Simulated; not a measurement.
Br$_{2}$ ··· CH$_{3}$I

The pair of Br$_{2}$ (SMILES BrBr, atoms 1–2) and CH$_{3}$I (SMILES CI, atoms 3–7), both closed shells, in one local arrangement (a lower one may exist), relaxed at PBE0-D4/def2-TZVP:

```
7
angstrom
Br -0.4855 -0.9536 -2.6878
Br 0.9059 0.8521 -2.6725
C 0.0861 -0.1297 1.0982
I -1.5013 1.2680 0.8631
H 0.4335 -0.0656 2.1247
H -0.3078 -1.1164 0.8762
H 0.8691 0.1450 0.3980
```

Basis: def2-TZVPPD, with def2-QZVPPD for the basis limit; cores frozen in the correlated methods. Filled d shells of the heavier atoms are correlated. Core potentials replace the inner electrons of the atoms past krypton. The def2 sets are not built for correlating such inner shells, so the correlated values are less sure here. Extrapolation: Hartree–Fock as exp(−7.88 √X), correlation as X^−2.97. Interaction energies count from these two fragments, frozen as in the pair, with the counterpoise correction; negative means bound.

(1) What is the interaction energy by CCSD(T) at an estimated basis limit (MP2 extrapolated from triple and quadruple zeta, plus CCSD(T) − MP2 in triple zeta)? (An estimate is asked for; the value comes from the calculation.)

(2) Which atoms make the shortest contact between the fragments?

T1 diagnostic: at most 0.009.

Results:

(1) By the calculation: -8.6 kJ/mol. Hartree–Fock alone gives 5.5 kJ/mol at the basis limit, so without correlation the pair would not bind at this distance. Plain CCSD(T) in triple zeta gives -5.9 kJ/mol; the step to the limit is large here, so the limit is uncertain. It counts from the two fragments frozen as in the pair.

(2) Br2 and H7, 3.15 Å apart.

Basis-set superposition shift (counterpoise-corrected less uncorrected): CCSD(T) 5.3; MP2 5.2; HF 0.6; PBE0-D4 0.6; wB97M-V 0.6 kJ/mol.

For scale, one of the runs: CCSD(T)/def2-TZVPPD, 261 basis functions (an equivalent command: `dft run in.yaml --threads 3 --backend cuda`). The run took 14 s on 3 CPU threads and a share of one NVIDIA H100 (shared host), with 0.87 GiB of host memory at its peak.
